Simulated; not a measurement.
Task: The mean radii <r> (bohr) of the occupied orbitals of an atom or ion are listed with their occupations. Method: Dirac Kohn-Sham, PBE, spin-unpolarised, spherical densities, finite nucleus; Fermi nuclear charge, rms radius of each element as measured or else 0.836 A^(1/3) + 0.57 fm; computed with a radial shooting solver on a logarithmic mesh with Libxc functionals.

orbital  occ.      <r>
1s1/2       2  0.01259
2s1/2       2  0.05137
2p1/2       2  0.04117
2p3/2       4  0.05172
3s1/2       1   0.1259

Name the element and its charge. Open shells, if any, fill j = l - 1/2 first.

Result: Z = 97, berkelium, charge +86: Bk86+ in [Ne] 3s1. The 1s radius gives Z: for a bare nucleus <r> = (2 gamma + 1)/(2Z) with gamma = sqrt(1 - (Z/c)^2), 0.01244 bohr for Z = 97, and screening makes it slightly larger (0.01259 here). The occupations add up to 11, and the charge is Z minus that.

The run behind this took 0.04 s (wall time) on one thread (processor not recorded).
